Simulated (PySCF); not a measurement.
Two-component Hartree-Fock for Pa⁷⁴⁺ (protactinium, charge +74)

Start: [Ne] 3s2 3p5; 3p1/2 filled at m_j = -1/2, +1/2; 3p3/2 filled at m_j = -1/2, +1/2, +3/2. Calculated with PySCF 2.14 in an even-tempered Gaussian basis (17 s from 28 bohr⁻², ratio 2.4; 15 p from 37 bohr⁻², ratio 2.4; 4 d from 130 bohr⁻², ratio 2.6; 4 f from 190 bohr⁻², ratio 2.6): generalised Hartree-Fock with the X2C-1e Hamiltonian and a Gaussian nucleus; one run each with spin-orbit coupling (SO) switched off, then screened by Boettger's factors.

```csv
spinor shell,electrons,"ε, spin-free (eV)","ε, screened SO (eV)",weight of nominal j (screened SO),"rms radius, screened SO (bohr)"
1s1/2,2,-119846.2,-119769.4,1.000,0.0155
2s1/2,2,-27583.6,-27558.1,1.000,0.0623
2p1/2,2,-24114.8,-26830.9,1.000,0.0521
3s1/2,2,-10905.7,-10897.4,1.000,0.151
3p1/2,2,-9898.7,-10612.3,1.000,0.143
3p3/2,3,-9898.7,-9632.4,1.000,0.158
```

(1) Where does 2p3/2 lie, and what is the 2p spin-orbit splitting (screened SO)?

| quantity | spin-free | screened SO |
| --- | --- | --- |
| E (hartree) | -20379.95422 | -20464.38406 |
| M_J | 3/2 | 3/2 |
| ⟨J²⟩ | 3.750 | 3.750 |
| ⟨L²⟩ | 2.000 | 2.121 |
| ⟨S²⟩ | 0.750 | 0.871 |

Each row is a mean over spinors that exchange with the open shell spreads, by up to 36.518 eV (3s1/2).

Breit and QED terms are absent; they matter most for the inner s and p1/2 levels.

Densities and radii are taken from the X2C orbitals without a picture-change correction, which distorts them close to the nucleus.

Without spin-orbit coupling the j labels of p, d and f shells carry no meaning; the spin-free column gives the mean over the occupied spinors of each nl shell.

Answers

(1) At -23133.9 eV, 3697.0 eV above 2p1/2.
